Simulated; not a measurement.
Reaction (ligand exchange at the Al–S bond): `C[S][Al]([OH])[SiH3]` + HCl → `[OH][Al]([SiH3])[Cl]` + CH₃SH

Isolated molecules relaxed with PBE0-D4/def2-TZVP; ΔE leaves out vibrations. CCSD(T)/CBS is the MP2 limit (def2-TZVPP, def2-QZVPP) plus CCSD(T) − MP2 in def2-TZVPP, frozen cores. This one scheme is used for every species. DFT in def2-TZVPP. B3LYP here is the variant with VWN-RPA as its local correlation; programs differ in this. One conformer a species, not always the lowest.

`C[S][Al]([OH])[SiH3]`:

Z-matrix (Å, degrees):
```
C
S 1 1.822
H 1 1.090 2 112.2
H 1 1.089 2 108.4 3 -119.9
H 1 1.089 2 109.2 3 121.0
Al 2 2.178 1 101.8 3 -8.1
Si 6 2.444 2 122.4 1 0.9
O 6 1.694 2 119.1 1 -179.0
H 7 1.491 6 111.2 2 51.6
H 7 1.491 6 110.8 2 -67.0
H 7 1.488 6 111.7 2 172.4
H 8 0.956 6 124.8 2 0.6
```

HCl:

```xyz
2

Cl   -0.186   -0.411    0.453
H     0.186    0.411   -0.453
```

`[OH][Al]([SiH3])[Cl]`:

Z-matrix (Å, degrees):
```
Si
Al 1 2.433
H 1 1.487 2 111.1
H 1 1.489 2 110.2 3 120.2
H 1 1.489 2 110.4 3 -120.5
Cl 2 2.104 1 122.2 3 -2.6
O 2 1.687 1 119.0 3 177.5
H 7 0.957 2 124.3 1 179.6
```

CH₃SH:

Z-matrix (Å, degrees):
```
C
S 1 1.806
H 1 1.089 2 111.5
H 1 1.089 2 111.5 3 -123.8
H 1 1.090 2 106.2 3 118.1
H 2 1.342 1 97.1 3 61.9
```

CCSD(T)/CBS gives -59.3 kJ/mol.

Problem. Another level gave -62.9 kJ/mol. Which?
A. SCS-MP2/def2-TZVPP
B. HF/def2-TZVPP
C. PBE/def2-TZVPP
D. B3LYP/def2-TZVPP

Solution. A. SCS-MP2/def2-TZVPP -62.9, B3LYP -68.6, HF/def2-TZVPP -80.0, PBE -58.0 kJ/mol.

Largest T1 diagnostic among the species: 0.013.

In def2-TZVPP, CCSD(T) changes the Hartree–Fock value by +20.9 kJ/mol (the triples alone add +3.8 kJ/mol) and MP2 changes it by +20.7 kJ/mol. From PBE to PBE0 (25 % exact exchange), in def2-TZVPP and without D4, ΔE moves by −3.2 kJ/mol.

CCSD(T)/CBS has its own doubt, a few kJ/mol and more with outer-core shells, so smaller differences from it don't rank the levels.

Wall-clock times of runs on species here (2 to 12 atoms): PBE0-D4/def2-TZVPP single point (4 runs), 0.2 to 3.9 s each; CCSD(T)/def2-QZVPP single point (2 runs), 0.95 to 14 s each; PBE0-D4/def2-TZVP vibrational analysis (3 runs), 1.5 s to 1.8 min each; PBE0-D4/def2-TZVP relaxation (4 runs), 0.65 to 25 s each; MP2/def2-QZVPP single point (2 runs), 16 to 25 s each; CCSD(T)/def2-TZVPP single point (4 runs), 0.25 s to 3.1 min each. They ran on 2 to 4 threads of Arm Neoverse V2 or Intel Xeon 6975P-C (where recorded). Some hosts were shared with other jobs. The program was a development build.
